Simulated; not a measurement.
The gradient vanishes at this geometry of GeH3(NH2).

```xyz
7

Ge     0.0000     0.7553     0.0000
H      1.5068     0.6459     0.5480
H      0.0000     2.3855     0.0000
H     -1.5068     0.6459    -0.5480
N      0.0000    -1.1045     0.0000
H      0.8044    -1.6640     0.2926
H     -0.8044    -1.6640    -0.2926
```
Charge 0, spin multiplicity 1.

Problem. A frequency calculation with PBE/def2-TZVP, restricted follows. What does it show?

Solution. First-order saddle, 951i cm⁻¹. Harmonic wavenumbers (cm⁻¹): 951i, 489, 538, 578, 692, 702 (the lowest ones). The lowest imaginary mode moves mainly H3, H2, H4. Stepping along it and relaxing lowers the energy by 234.7 kJ/mol: the bonds are kept, in a shape that is tetrahedral (that point against this one: Ge–H 1.55 against 1.61/1.63 Å; sorted bond angles differing by up to 70°), and the point group is then Cs (first-order saddle, 188i cm⁻¹). Further pushes lead 3.70 kJ/mol lower still, to a minimum (same bonds, tetrahedral; Cs).
